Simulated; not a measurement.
Born–Oppenheimer molecular dynamics of C2H6SSi (10 atoms, charge 0, multiplicity 1). It starts at the highest image of a converged band. Of that band: Neighbouring images differ by up to 1.7 eV, so the band resolves the path poorly. A vibrational analysis at the climbing image gives one clearly imaginary mode, 743i cm⁻¹: a first-order saddle point.

The calculation used RKS PBE0/def2-SVP.

| Property | Result |
| --- | --- |
| ensemble | NVE (velocity Verlet) |
| time step | 0.5 fs |
| steps asked | 200 |
| starting velocities drawn for | 300 K |
| seed | 9187 |

Frames 1 fs apart, positions in Å, forces in eV/Å.

Velocities at 60.0 fs (Å/ps):

```
Si 2.65 1.61 0.40
C -9.46 3.52 13.99
C -1.10 1.46 -11.83
S -0.52 -5.19 2.42
H -16.69 26.27 15.58
H 3.43 1.99 13.74
H -4.56 -40.72 -30.30
H 98.37 58.17 -115.24
H 16.18 -14.26 27.19
H -28.42 29.49 -24.80
```

```xyz
10
Properties=species:S:1:pos:R:3:forces:R:3 time_fs=60.0 energy_less_start_eV=-1.804 T=2042
Si -0.907 1.136 0.334 -0.20 -0.30 0.50
C 0.082 -0.063 -0.702 2.92 -1.80 6.18
C 1.356 -0.720 -0.058 -2.49 1.05 -0.27
S -0.144 -1.849 -0.178 1.24 1.11 0.63
H -0.540 2.550 0.089 -0.03 0.29 -0.24
H -0.647 0.912 1.794 -0.19 -0.11 -0.07
H -2.308 0.825 -0.116 0.03 0.30 0.29
H -0.355 -0.012 -1.572 -0.99 0.22 -6.32
H 2.359 -1.032 -0.439 -0.97 0.29 -0.37
H 1.367 -0.163 0.916 0.68 -1.05 -0.31
10
Properties=species:S:1:pos:R:3:forces:R:3 time_fs=61.0 energy_less_start_eV=-2.241 T=2452
Si -0.905 1.138 0.334 -0.70 -0.05 0.52
C 0.074 -0.060 -0.686 1.29 -1.84 0.36
C 1.354 -0.718 -0.070 -2.42 1.07 0.29
S -0.144 -1.855 -0.175 1.18 1.40 0.37
H -0.556 2.577 0.104 -0.08 -0.05 -0.23
H -0.645 0.913 1.807 -0.22 -0.11 -0.29
H -2.312 0.785 -0.145 0.34 0.46 0.46
H -0.259 0.047 -1.711 0.86 -0.12 -0.92
H 2.370 -1.045 -0.414 -1.10 0.40 -0.48
H 1.343 -0.138 0.889 0.86 -1.18 -0.09
10
Properties=species:S:1:pos:R:3:forces:R:3 time_fs=62.0 energy_less_start_eV=-2.025 T=2251
Si -0.902 1.139 0.335 -1.14 0.24 0.51
C 0.066 -0.059 -0.670 1.33 -1.68 -3.72
C 1.350 -0.716 -0.081 -2.40 0.97 0.72
S -0.144 -1.859 -0.173 1.11 1.63 0.17
H -0.574 2.604 0.116 -0.12 -0.37 -0.21
H -0.644 0.914 1.817 -0.24 -0.10 -0.45
H -2.312 0.751 -0.169 0.56 0.59 0.61
H -0.155 0.105 -1.860 0.96 -0.56 2.74
H 2.371 -1.054 -0.393 -1.07 0.46 -0.63
H 1.326 -0.125 0.863 0.99 -1.17 0.27
10
Properties=species:S:1:pos:R:3:forces:R:3 time_fs=63.0 energy_less_start_eV=-1.482 T=1733
Si -0.900 1.141 0.336 -1.46 0.50 0.47
C 0.060 -0.059 -0.656 2.04 -1.64 -5.47
C 1.344 -0.712 -0.092 -2.43 0.80 0.98
S -0.144 -1.863 -0.170 1.02 1.80 0.02
H -0.593 2.627 0.126 -0.13 -0.63 -0.20
H -0.646 0.913 1.823 -0.23 -0.10 -0.53
H -2.308 0.722 -0.187 0.66 0.69 0.71
H -0.043 0.157 -1.985 0.34 -0.82 4.14
H 2.362 -1.059 -0.379 -0.86 0.43 -0.83
H 1.319 -0.123 0.838 1.05 -1.03 0.70
10
Properties=species:S:1:pos:R:3:forces:R:3 time_fs=64.0 energy_less_start_eV=-0.986 T=1255
Si -0.899 1.143 0.337 -1.65 0.66 0.40
C 0.055 -0.060 -0.647 2.70 -1.62 -6.03
C 1.336 -0.708 -0.103 -2.50 0.62 1.16
S -0.143 -1.867 -0.168 0.91 1.91 -0.10
H -0.613 2.644 0.134 -0.11 -0.80 -0.20
H -0.650 0.911 1.824 -0.21 -0.11 -0.53
H -2.297 0.699 -0.199 0.65 0.76 0.75
H 0.072 0.202 -2.070 -0.32 -0.94 4.47
H 2.345 -1.059 -0.372 -0.51 0.34 -1.04
H 1.321 -0.131 0.821 1.04 -0.83 1.12
10
Properties=species:S:1:pos:R:3:forces:R:3 time_fs=65.0 energy_less_start_eV=-0.692 T=972
Si -0.898 1.145 0.338 -1.68 0.70 0.28
C 0.053 -0.063 -0.643 3.12 -1.47 -6.11
C 1.326 -0.703 -0.112 -2.50 0.46 1.40
S -0.142 -1.870 -0.165 0.80 1.97 -0.22
H -0.634 2.654 0.141 -0.07 -0.86 -0.20
H -0.657 0.909 1.820 -0.17 -0.12 -0.45
H -2.280 0.684 -0.204 0.51 0.77 0.75
H 0.185 0.238 -2.113 -0.86 -1.01 4.42
H 2.323 -1.056 -0.375 -0.12 0.21 -1.24
H 1.334 -0.147 0.814 0.98 -0.65 1.38
10
Properties=species:S:1:pos:R:3:forces:R:3 time_fs=66.0 energy_less_start_eV=-0.641 T=922
Si -0.898 1.147 0.339 -1.55 0.60 0.12
C 0.053 -0.067 -0.643 3.33 -1.15 -5.98
C 1.314 -0.698 -0.120 -2.28 0.35 1.84
S -0.141 -1.872 -0.162 0.68 1.97 -0.33
H -0.656 2.655 0.145 -0.02 -0.80 -0.22
H -0.664 0.905 1.812 -0.12 -0.13 -0.30
H -2.258 0.676 -0.201 0.27 0.74 0.69
H 0.289 0.264 -2.114 -1.32 -1.09 4.26
H 2.299 -1.052 -0.391 0.17 0.11 -1.40
H 1.356 -0.169 0.820 0.85 -0.59 1.32
10
Properties=species:S:1:pos:R:3:forces:R:3 time_fs=67.0 energy_less_start_eV=-0.819 T=1094
Si -0.898 1.149 0.341 -1.28 0.37 -0.05
C 0.056 -0.072 -0.649 3.35 -0.62 -5.75
C 1.301 -0.693 -0.127 -1.68 0.22 2.49
S -0.140 -1.874 -0.160 0.56 1.90 -0.45
H -0.678 2.649 0.147 0.05 -0.63 -0.24
H -0.673 0.900 1.801 -0.07 -0.15 -0.11
H -2.234 0.675 -0.192 -0.09 0.65 0.57
H 0.381 0.280 -2.074 -1.75 -1.18 4.05
H 2.277 -1.046 -0.419 0.23 0.08 -1.45
H 1.386 -0.197 0.839 0.67 -0.64 0.92
10
Properties=species:S:1:pos:R:3:forces:R:3 time_fs=68.0 energy_less_start_eV=-1.178 T=1440
Si -0.899 1.152 0.342 -0.88 0.04 -0.22
C 0.061 -0.077 -0.659 3.18 0.09 -5.38
C 1.286 -0.687 -0.132 -0.63 -0.05 3.23
S -0.138 -1.875 -0.157 0.45 1.79 -0.57
H -0.699 2.637 0.148 0.14 -0.36 -0.26
H -0.683 0.894 1.789 0.00 -0.17 0.11
H -2.211 0.681 -0.178 -0.52 0.51 0.41
H 0.456 0.284 -1.995 -2.17 -1.28 3.73
H 2.257 -1.039 -0.461 0.02 0.15 -1.34
H 1.423 -0.231 0.866 0.42 -0.72 0.29
10
Properties=species:S:1:pos:R:3:forces:R:3 time_fs=69.0 energy_less_start_eV=-1.642 T=1886
Si -0.899 1.155 0.343 -0.43 -0.37 -0.36
C 0.069 -0.082 -0.673 2.78 0.85 -4.63
C 1.270 -0.682 -0.134 0.73 -0.51 3.89
S -0.136 -1.876 -0.155 0.34 1.64 -0.72
H -0.719 2.622 0.145 0.22 -0.02 -0.29
H -0.693 0.886 1.778 0.06 -0.18 0.31
H -2.192 0.691 -0.159 -0.96 0.35 0.22
H 0.510 0.276 -1.880 -2.49 -1.31 3.02
H 2.237 -1.031 -0.516 -0.37 0.28 -1.07
H 1.463 -0.272 0.896 0.12 -0.74 -0.38
10
Properties=species:S:1:pos:R:3:forces:R:3 time_fs=70.0 energy_less_start_eV=-2.045 T=2268
Si -0.901 1.157 0.344 -0.02 -0.82 -0.48
C 0.079 -0.086 -0.691 1.84 1.30 -2.71
C 1.255 -0.677 -0.133 2.15 -1.12 4.30
S -0.135 -1.876 -0.153 0.25 1.50 -0.88
H -0.737 2.606 0.140 0.29 0.34 -0.31
H -0.702 0.876 1.770 0.12 -0.18 0.46
H -2.183 0.705 -0.139 -1.31 0.20 0.07
H 0.540 0.256 -1.738 -2.38 -0.99 1.14
H 2.214 -1.020 -0.581 -0.77 0.42 -0.66
H 1.505 -0.320 0.922 -0.17 -0.65 -0.92
10
Properties=species:S:1:pos:R:3:forces:R:3 time_fs=71.0 energy_less_start_eV=-1.963 T=2177
Si -0.902 1.159 0.345 0.22 -1.25 -0.61
C 0.091 -0.090 -0.711 -0.59 0.64 2.01
C 1.242 -0.673 -0.129 3.35 -1.79 4.36
S -0.133 -1.876 -0.152 0.16 1.39 -1.05
H -0.752 2.594 0.132 0.36 0.64 -0.31
H -0.710 0.865 1.766 0.17 -0.16 0.50
H -2.186 0.720 -0.117 -1.47 0.10 -0.02
H 0.549 0.227 -1.586 -0.74 0.37 -3.48
H 2.183 -1.006 -0.653 -1.04 0.50 -0.17
H 1.545 -0.374 0.940 -0.41 -0.44 -1.23
```

Of the whole run (100 fs, mean temperature of the second half 1528 K): The conserved energy stayed within 2.2 meV per atom of its start (net change -0.13 meV per atom), so there is no drift, though single steps change it by up to 22 meV in the whole system, a sign of fast motions only just resolved. The system heated up, since it started high on the potential surface and ran downhill. A run of 0.1 ps of so small a system gives no equilibrium averages. The orbitals stay closed-shell, which can raise the energy where a bond breaks towards radicals; this wasn't checked here.

The run took 5.7 min on 2 threads of Intel(R) Xeon(R) Platinum 8375C CPU @ 2.90GHz (Ice Lake), with other jobs on the host, peak memory 0.21 GiB.
